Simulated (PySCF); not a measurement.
Ions at one geometry of [Hg(mal)]+

PySCF 2.14.0, RKS PBE0, Hg def2-SVP with ECP60, O def2-SVP, C def2-SVP, H def2-SVP; non-relativistic Hamiltonian with scalar-relativistic core potentials where named; density fitting; no spin-orbit coupling; singlets restricted, open shells unrestricted. The geometry is relaxed for charge +1, singlet, vacuum:

```xyz
9

Hg    0.0000    0.0000   -0.4951
O     1.6220    0.0000    0.9017
O    -1.6220    0.0000    0.9017
C     1.2700    0.0000    2.1328
C    -1.2700    0.0000    2.1328
C     0.0000    0.0000    2.7170
H     2.1398    0.0000    2.8160
H    -2.1398    0.0000    2.8160
H     0.0000    0.0000    3.8089
```

Energies count from the relaxed state; an electron taken off or put on is at rest in vacuum. Charges and spins are Mulliken's.

```csv
state,energy (eV),spin squared,charge on Hg1 (e),spin on Hg1 (e),dipole about the centre of mass (D)
"charge +1, singlet, vacuum",0.00,0.00,1.06,0.00,1.84
"charge 0, doublet, vacuum",-8.00,0.75,0.42,0.80,1.85
```

Question: What does the state charge +2, doublet, vacuum give?

Answer: energy (eV) 14.36, spin squared 0.77, charge on Hg1 (e) 1.28, spin on Hg1 (e) -0.02, dipole about the centre of mass (D) 8.99.

With an electron taken off (doublet) the charges change, summed by element, by Hg +0.22 e, O +0.23 e, C +0.30 e, H +0.25 e. The vertical ionisation energy is 14.36 eV, against −ε(HOMO) = 12.31 eV of the relaxed state. The level lies 2.0 eV too high, as is usual for semilocal functionals and global hybrids, which keep a self-interaction error.

With an electron put on (doublet) the charges change, summed by element, by Hg -0.64 e, O -0.06 e, C -0.08 e, H -0.23 e. The vertical electron affinity is 8.00 eV, against −ε(LUMO) = 10.02 eV of the relaxed state.

Open shells may have lower solutions than those found.

Run times: 4 timed runs behind this (inputs of 9 atoms) took 3.5 to 27 s of wall time each, on 2 threads of Arm Neoverse V2. The hosts were shared, so the times are rough.
